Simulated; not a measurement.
Species: Ta1.5+. Configuration: [Xe] 4f14 6s(up 0.5, down 0.5) 5d(up 1.25, down 1.25) (fractional occupations, a model configuration). Calculated with a radial shooting solver on a logarithmic mesh with Libxc functionals: scalar-relativistic Kohn-Sham, SCAN, spin-polarised, spherical densities, finite nucleus; meta-GGA in the generalised Kohn-Sham scheme; Fermi nuclear charge, rms radius 5.3507 fm.

Radial electron density D(r) = 4 pi r^2 rho(r):

| r (bohr) | D(r) (e/bohr) |
|---|---|
| 0.002673 | 29.93 |
| 0.003623 | 43.54 |
| 0.004871 | 59.82 |
| 0.006601 | 77.71 |
| 0.008946 | 92.71 |
| 0.01212 | 99.60 |
| 0.0163 | 96.29 |
| 0.02209 | 89.01 |
| 0.02994 | 92.74 |
| 0.04058 | 114.7 |
| 0.05456 | 133.5 |
| 0.07394 | 122.4 |
| 0.1002 | 102.7 |
| 0.1358 | 115.3 |
| 0.1826 | 116.3 |
| 0.2475 | 74.02 |
| 0.3354 | 63.92 |
| 0.4545 | 72.70 |
| 0.6111 | 47.24 |
| 0.8282 | 23.42 |
| 1.122 | 14.32 |
| 1.521 | 7.379 |
| 2.045 | 2.943 |
| 2.772 | 1.158 |
| 3.757 | 0.3840 |
| 5.091 | 0.06097 |
| 6.845 | 0.003507 |

D(r) has 4 maxima, at r = 0.0126, 0.0577, 0.161, 0.430 bohr, and minima at 0.0243, 0.103, 0.302 bohr, inside which lie 1.91, 11.03, 29.86 electrons.

Run time: the calculation behind this took 0.34 s of wall time on one thread (processor not recorded).
